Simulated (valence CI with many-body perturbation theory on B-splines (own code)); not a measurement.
**Forbidden lines of Fm92+**

Method: valence CI with perturbative core correlation (CI+MBPT): six valence electrons over a frozen Dirac-Fock core [He], a basis of 9 s, 9 p, 8 d, 6 f, 3 g, 1 h functions for each j, with the one-electron correlation potential Σ1, the two-electron term Σ2, the three-electron term Σ3, Breit, model QED; selected CI, second order for the rest, scaled by the run's own slope (own B-spline code, finite nucleus).

The last digits are not significant, and no measured levels were compared; by estimate large intervals hold to a few tenths of a per cent, small ones and those within an open d or f shell to about a per cent. Among the levels kept, up to 2400 cm⁻¹ of a level comes from second order outside the variational space, and about a tenth of that is noise between levels of different J, which matters for small intervals.

Lines 1 to 50 of 50 in falling wavelength, among levels below 22674 eV, chosen from the decays that carry over 1 % of a level's rate. Wavelengths and rates use the calculated energies. Electric multipoles are in the length gauge with retardation, E1 and E2 with the static RPA response of the core. M1 uses the relativistic operator with retardation. Weak lines are less certain than strong ones. Lines between different terms over intervals too small for the method are left out, as are lines whose strength nearly cancels. The highest levels of a list are the least certain.

Levels are named by their leading jj configuration (3d3/2^4 stands for four electrons in 3d with j = 3/2), which in mixed levels can hold well under half, so a name can repeat and another be missing. Letters in brackets count levels of one name in rising energy.

```csv
λ vac (nm),Upper,Lower,Type,A (s⁻¹),Branch %
12.67,(2s^2 2p1/2^2 2p3/2^2) J=0,(2s^2 2p1/2^2 2p3/2^2) J=2,E2,2.41e+02,100.0
0.2096,(2s^2 2p1/2 2p3/2^3) J=1,(2s^2 2p1/2^2 2p3/2^2) J=0,M1,5.76e+11,27.3
0.2091,(2s^2 2p1/2 2p3/2^3) J=2,(2s^2 2p1/2^2 2p3/2^2) J=0,E2,1.17e+10,1.2
0.2068,(2s^2 2p1/2 2p3/2^2 3p1/2) J=1 [a],(2s^2 2p1/2^2 2p3/2 3p1/2) J=1,M1,1.49e+12,21.6
0.2068,(2s^2 2p1/2 2p3/2^2 3p1/2) J=1 [a],(2s^2 2p1/2^2 2p3/2 3p1/2) J=2,M1,2.99e+11,4.3
0.2066,(2s^2 2p1/2 2p3/2^2 3p1/2) J=2 [a],(2s^2 2p1/2^2 2p3/2 3p1/2) J=2,M1,1.33e+12,13.9
0.2062,(2s^2 2p1/2 2p3/2^2 3p1/2) J=3,(2s^2 2p1/2^2 2p3/2 3p1/2) J=2,M1,2.95e+11,2.5
0.2062,(2s^2 2p1/2 2p3/2^3) J=1,(2s^2 2p1/2^2 2p3/2^2) J=2,M1,1.50e+12,71.2
0.2062,(2s^2 2p1/2 2p3/2^3) J=1,(2s^2 2p1/2^2 2p3/2^2) J=2,E2,3.18e+10,1.5
0.2057,(2s^2 2p1/2 2p3/2^3) J=2,(2s^2 2p1/2^2 2p3/2^2) J=2,M1,8.93e+11,94.1
0.2057,(2s^2 2p1/2 2p3/2^3) J=2,(2s^2 2p1/2^2 2p3/2^2) J=2,E2,4.42e+10,4.7
0.2037,(2s^2 2p3/2^4) J=0,(2s^2 2p1/2 2p3/2^3) J=2,E2,1.33e+11,2.2
0.2035,(2s^2 2p1/2 2p3/2^2 3p1/2) J=2 [b],(2s^2 2p1/2^2 2p3/2 3p1/2) J=1,M1,4.48e+11,2.7
0.2034,(2s^2 2p1/2 2p3/2^2 3p1/2) J=2 [b],(2s^2 2p1/2^2 2p3/2 3p1/2) J=2,M1,3.17e+11,1.9
0.2032,(2s^2 2p3/2^4) J=0,(2s^2 2p1/2 2p3/2^3) J=1,M1,3.68e+12,60.4
0.2032,(2s^2 2p1/2 2p3/2^2 3p1/2) J=1 [b],(2s^2 2p1/2^2 2p3/2 3p1/2) J=1,M1,1.54e+11,1.5
0.2031,(2s^2 2p1/2 2p3/2^2 3p1/2) J=1 [b],(2s^2 2p1/2^2 2p3/2 3p1/2) J=2,M1,7.73e+11,7.6
0.2003,(2s^2 2p1/2 2p3/2^2 3p1/2) J=0,(2s^2 2p1/2^2 2p3/2 3p1/2) J=1,M1,9.43e+11,5.7
0.07943,(2s^2 2p1/2^2 2p3/2 3p1/2) J=2,(2s^2 2p1/2^2 2p3/2^2) J=0,E2,2.99e+12,20.5
0.07942,(2s^2 2p1/2^2 2p3/2 3p1/2) J=1,(2s^2 2p1/2^2 2p3/2^2) J=0,M1,4.61e+11,4.8
0.07910,(2s^2 2p1/2 2p3/2^2 3p1/2) J=1 [a],(2s^2 2p1/2 2p3/2^3) J=2,E2,1.55e+12,22.4
0.07910,(2s^2 2p1/2 2p3/2^2 3p1/2) J=1 [a],(2s^2 2p1/2 2p3/2^3) J=2,M1,2.36e+11,3.4
0.07907,(2s^2 2p1/2 2p3/2^2 3p1/2) J=2 [a],(2s^2 2p1/2 2p3/2^3) J=2,M1,8.28e+11,8.6
0.07902,(2s^2 2p1/2 2p3/2^2 3p1/2) J=1 [a],(2s^2 2p1/2 2p3/2^3) J=1,E2,1.55e+12,22.4
0.07902,(2s^2 2p1/2 2p3/2^2 3p1/2) J=1 [a],(2s^2 2p1/2 2p3/2^3) J=1,M1,1.19e+12,17.2
0.07901,(2s^2 2p1/2 2p3/2^2 3p1/2) J=3,(2s^2 2p1/2 2p3/2^3) J=2,E2,9.21e+12,78.9
0.07901,(2s^2 2p1/2 2p3/2^2 3p1/2) J=3,(2s^2 2p1/2 2p3/2^3) J=2,M1,2.38e+11,2.0
0.07899,(2s^2 2p1/2 2p3/2^2 3p1/2) J=2 [a],(2s^2 2p1/2 2p3/2^3) J=1,E2,6.87e+12,71.6
0.07894,(2s^2 2p1/2 2p3/2^2 3p1/2) J=3,(2s^2 2p1/2 2p3/2^3) J=1,E2,1.54e+12,13.2
0.07893,(2s^2 2p1/2^2 2p3/2 3p1/2) J=2,(2s^2 2p1/2^2 2p3/2^2) J=2,E2,1.08e+13,74.2
0.07893,(2s^2 2p1/2^2 2p3/2 3p1/2) J=2,(2s^2 2p1/2^2 2p3/2^2) J=2,M1,7.06e+11,4.8
0.07893,(2s^2 2p1/2^2 2p3/2 3p1/2) J=1,(2s^2 2p1/2^2 2p3/2^2) J=2,E2,7.79e+12,81.9
0.07893,(2s^2 2p1/2^2 2p3/2 3p1/2) J=1,(2s^2 2p1/2^2 2p3/2^2) J=2,M1,1.18e+12,12.4
0.07860,(2s^2 2p1/2 2p3/2^2 3p1/2) J=2 [b],(2s^2 2p1/2 2p3/2^3) J=2,E2,5.35e+12,32.0
0.07860,(2s^2 2p1/2 2p3/2^2 3p1/2) J=2 [b],(2s^2 2p1/2 2p3/2^3) J=2,M1,4.64e+11,2.8
0.07855,(2s^2 2p1/2 2p3/2^2 3p1/2) J=1 [b],(2s^2 2p1/2 2p3/2^3) J=2,E2,3.98e+12,39.0
0.07855,(2s^2 2p1/2 2p3/2^2 3p1/2) J=1 [b],(2s^2 2p1/2 2p3/2^3) J=2,M1,6.05e+11,5.9
0.07853,(2s^2 2p1/2 2p3/2^2 3p1/2) J=2 [b],(2s^2 2p1/2 2p3/2^3) J=1,E2,1.59e+12,9.5
0.07853,(2s^2 2p1/2 2p3/2^2 3p1/2) J=2 [b],(2s^2 2p1/2 2p3/2^3) J=1,M1,3.42e+11,2.0
0.07853,(2s 2p1/2^2 2p3/2^2 3p1/2) J=0,(2s 2p1/2^2 2p3/2^3) J=2,E2,7.95e+12,3.1
0.07848,(2s^2 2p1/2 2p3/2^2 3p1/2) J=1 [b],(2s^2 2p1/2 2p3/2^3) J=1,E2,3.99e+12,39.1
0.07848,(2s^2 2p1/2 2p3/2^2 3p1/2) J=1 [b],(2s^2 2p1/2 2p3/2^3) J=1,M1,1.22e+11,1.2
0.07812,(2s^2 2p1/2 2p3/2^2 3p1/2) J=0,(2s^2 2p1/2 2p3/2^3) J=2,E2,7.99e+12,48.3
0.07804,(2s^2 2p1/2 2p3/2^2 3p1/2) J=0,(2s^2 2p1/2 2p3/2^3) J=1,M1,7.06e+11,4.3
0.07129,(2s^2 2p1/2^2 2p3/2 3p3/2) J=2,(2s^2 2p1/2^2 2p3/2^2) J=0,E2,3.39e+12,7.9
0.07108,(2s^2 2p1/2^2 2p3/2 3p3/2) J=3,(2s^2 2p1/2^2 2p3/2^2) J=2,E2,6.75e+12,15.4
0.07107,(2s^2 2p1/2^2 2p3/2 3p3/2) J=1,(2s^2 2p1/2^2 2p3/2^2) J=2,E2,6.75e+12,15.5
0.07072,(2s^2 2p1/2^2 2p3/2 3p3/2) J=0,(2s^2 2p1/2^2 2p3/2^2) J=2,E2,1.71e+13,28.8
0.06890,(2s^2 2p1/2^2 2p3/2 3d5/2) J=4,(2s^2 2p1/2^2 2p3/2^2) J=2,M2,8.53e+11,49.7
0.06890,(2s^2 2p1/2^2 2p3/2 3d5/2) J=4,(2s^2 2p1/2^2 2p3/2^2) J=2,E3,6.54e+10,3.8
```

Cost: the calculation behind this took 4.7 min (wall time) on one thread of Intel Xeon at 2.3 GHz. The host was shared, so the time is rough.
